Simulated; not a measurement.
Species: Ta6+. Configuration: [Kr] 4d10 4f13 5s2 5p5 6p1 (not the ground configuration). Method: non-relativistic Kohn-Sham, PBE, spin-polarised, spherical densities, point nucleus; open shells are filled with parallel spins first (spin-orbit coupling, left out, can overturn this in heavy ions); relativity is left out, which matters for an element this heavy; computed with a radial shooting solver on a logarithmic mesh with Libxc functionals.

X-ray form factor f0, the Fourier transform of the density (f0(0) = 67):

sin(theta)/lambda (1/angstrom),f0 (electrons)
0.05,66.450
0.1,64.913
0.15,62.663
0.2,59.987
0.25,57.095
0.3,54.115
0.4,48.204
0.5,42.738
0.6,37.950
0.8,30.269
1,24.558
1.25,19.695
1.5,16.706
2,13.130

Run time: the run behind this needed 0.19 s of wall time on one thread (processor not recorded).
